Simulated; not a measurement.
Two members of one family (XC4), computed with an electronic-structure code in the gas phase. The two geometries come from different levels. HOMO and LUMO are taken over both spins. The structures are stationary points that may keep the symmetry of their start. Remarks come from the PBE and PBE0 runs and from stability tests at other levels; not every state was tested.

First: FeC4⁺ (doublet, charge 1, PBE-D4/def2-SVP geometry).

```xyz
5

Fe   -0.4030    0.8022    0.5742
C     0.6770   -0.1127   -0.7126
C    -1.0626   -0.9321    0.9119
C     0.9171    1.2211   -0.7054
C    -0.1286   -0.9786   -0.0682
```

| level | HOMO (eV) | LUMO (eV) | gap (eV) |
| --- | --- | --- | --- |
| PBE-D4/def2-SVP | -12.49 | -12.10 | 0.38 |
| PBE-D4/def2-TZVP | -12.38 | -12.01 | 0.37 |

Metal–donor distances: 4 × C 1.89 to 1.91 Å. Remarks: spin-contaminated (⟨S²⟩ up to 1.73).

Second: GeC4⁺ (doublet, charge 1, B3LYP-D4/def2-SVP geometry).

```xyz
5

Ge    0.5147    2.9003   -0.6642
C    -0.2445   -1.3779    0.3158
C    -0.0139   -0.0820    0.0174
C    -0.4550   -2.5553    0.5883
C     0.1987    1.1149   -0.2574
```

**Question.** Estimate how these quantities change from the first to the second (second minus first).

**Answer.** 
| level | Δ HOMO (eV) | Δ LUMO (eV) | Δ gap (eV) |
| --- | --- | --- | --- |
| PBE-D4/def2-SVP | 0.31 | 0.81 | 0.50 |
| PBE-D4/def2-TZVP | 0.24 | 0.64 | 0.40 |

Remarks: spin-contaminated (⟨S²⟩ up to 0.89).

Time and hardware: 8 timed runs behind this (inputs of 5 atoms) took 0.7 to 25 s of wall time each (median 5.6 s), on 4 threads of Intel Xeon 6975P-C or Intel Xeon at 2.5 GHz. Of these: PBE-D4/def2-SVP single point (2 runs), 0.7 to 6.5 s each; PBE-D4/def2-SVP relaxation, 19 s. This isn't a like-for-like benchmark. The hosts were shared with other jobs. The program was a development build.
